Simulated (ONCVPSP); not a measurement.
Configuration tests for polonium (Po) (ONCV)

ONCVPSP 4.0.1 input, shortened (lines: element, Z, core and valence counts, functional; n l f; lmax; l rc ep ncon nbas qcut; lloc lpopt rc5 dvloc0; l nproj debl; icmod fcfact rcfact), LDA (Perdew-Wang 92), scalar-relativistic:

```
  Po 84.00   12    3  -001012      upf
    1    0    2.00
    2    0    2.00
    2    1    6.00
    3    0    2.00
    3    1    6.00
    3    2   10.00
    4    0    2.00
    4    1    6.00
    4    2   10.00
    4    3   14.00
    5    0    2.00
    5    1    6.00
    5    2   10.00
    6    0    1.00
    6    1    5.00
    2
    0    1.60    0.00    3    8    3.50
    1    2.25    0.00    5    8    4.80
    2    1.25    0.00    3    8    9.20
    4    2    1.00    1.00
    0    2    1.70
    1    3    3.00
    2    3    3.70
    0    0.00    0.00
```

Energies are relative to the spin-unpolarised reference configuration 5d10 6s1 6p5; without spin polarisation the order of configurations can differ from experiment.

```tsv
valence configuration	charge	ΔE all-electron (eV)	error AE − PS (meV)
5d10 6s2 6p2	+2	15.140	-20
5d9 6s2 6p4	+1	28.289	-115
```

Task: What are ΔE and the potential's error for 5d10 6s2 6p4?

Result: ΔE = -11.566 eV all-electron; the error (AE − PS) is -0.7 meV.

Task: What are ΔE and the potential's error for 5d10 6s2 6p3?

Result: ΔE = -2.140 eV all-electron; the error (AE − PS) is -8.5 meV.

Levels in the configuration 5d10 6s2 6p3:

```csv
level,all-electron (eV),pseudo (eV)
5d,-41.905,-41.825
6s,-25.309,-25.302
6p,-13.218,-13.222
```

Note: ghosts flagged at negative energy: s at -73.0 eV, p at -726.6 eV; GHOST(+) flagged for p at 43.7 eV. A true bound ghost makes a file unfit for plane-wave use.

The ONCVPSP run behind this needed 8.6 s on one thread (processor not recorded).
